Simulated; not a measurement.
Consider the substitution at a C–B bond: `N#CB(N)O` + `[SH][GeH3]` → `N#C[S][GeH3]` + `NBO`.

Computed with an electronic-structure code on PBE0-D4/def2-TZVP structures; ΔE is electronic, products minus reactants. CBS: MP2 limit from def2 TZ/QZ plus the TZ coupled-cluster correction, frozen cores. This one scheme is used for every species. Functionals use def2-TZVPP. For Ge outer-core shells are correlated without core-valence functions, which leaves a few kJ/mol of doubt a bond. Scalar relativity is left out up to krypton. One conformer a species, not always the lowest.

(1) Is it downhill or uphill in electronic energy at CCSD(T)/CBS, and by how much? (Best estimate.)

(2) What do these levels give: LDA (SPW92), r2SCAN0-D4, PBE, r2SCAN, PBE0, r2SCAN0, BHLYP, CAM-B3LYP, LC-ωPBE, CCSD(T)/def2-SVP, HF/def2-TZVPP, HF/CBS(def2)? (An estimate is asked.)

Largest T1 diagnostic among the species: 0.013.

Answers

(1) The program gave: Uphill: ΔE = +85.1 kJ/mol.

(2) Computed: LDA (SPW92) 75.0, r2SCAN0-D4 82.9, PBE 73.6, r2SCAN 79.1, PBE0 80.0, r2SCAN0 83.1, BHLYP 87.7, CAM-B3LYP 85.2, LC-ωPBE 84.4, CCSD(T)/def2-SVP 93.6, HF/def2-TZVPP 96.8, HF/CBS(def2) 96.8 kJ/mol.

From BLYP to BHLYP (50 % exact exchange), in def2-TZVPP and without D4, ΔE moves by +11.7 kJ/mol. At CCSD(T), def2-SVP lies +8.5 kJ/mol from the extrapolated value and def2-TZVPP +0.4 kJ/mol. Leaving LDA and LC-ωPBE aside and taking each functional with its dispersion term where it has one, the values, not all of them listed here, spread over 14.4 kJ/mol, from revPBE-D4 to ωB97M-V.

Wall-clock times of runs on species here (6 to 8 atoms): revPBE-D4/def2-TZVPP single point (4 runs), 1.3 to 1.9 s each; LC-wPBE/def2-TZVPP single point (3 runs), 1.6 to 2.5 s each; wB97M-V/def2-TZVPP single point (4 runs), 5 to 10 s each; PBE0-D4/def2-TZVP vibrational analysis (4 runs), 33 s to 1.7 min each. They ran on 2 threads of AMD EPYC 7B13 or Arm Neoverse V1 (where recorded). Some hosts were shared with other jobs. The program was a development build.
